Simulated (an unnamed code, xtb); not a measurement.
One start relaxed at several levels (xtb for GFN2-xTB, else the unnamed code in def2-TZVP with def2 ECPs; the unnamed code runs restricted): In(CH3)2(OH), start shape: T-shaped, trans C/O.

```xyz
11

In     0.1873    -0.2801     0.8634
O      0.8195     1.0599     2.2739
H      0.9926     0.6817     3.1502
C     -0.4753    -1.6846    -0.6150
H     -0.6419    -1.1670    -1.5596
H      0.2844    -2.4542    -0.7520
H     -1.4055    -2.1476    -0.2859
C      0.0742     1.2972    -0.5845
H      0.3725     2.2379    -0.1217
H      0.7411     1.0750    -1.4174
H     -0.9488     1.3816    -0.9513
```
Charge 0, spin multiplicity 1.

Bonds are judged by distance (1.2 times the sum of covalent radii, 1.32 for bridging hydrogen, 1.5 where pieces are held stiffly; atoms across a flat four-ring of two O, N, S or halogen bridges, and doubly bridged s-block atoms, are not joined).

| level | first stationary point | lowering from it (kcal/mol) | final structure | point group | C–In bonds (Å) | In–O bonds (Å) | C–H bonds (Å) | lowest mode (cm⁻¹) | rough cost (core-s, shared machine) |
|---|---|---|---|---|---|---|---|---|---|
| GFN2-xTB | minimum | 0.0 | same bonds, planar with angles of 108°, 112° and 140° | Cs | 2.226 to 2.247 | 1.965 | 1.085 to 1.088 | 29 | - |
| PBE0-D3(BJ) | minimum | 0.0 | same bonds, planar with angles of 109°, 114° and 137° | Cs | 2.137 to 2.148 | 2.007 | 1.090 to 1.091 | 23 | 500 |
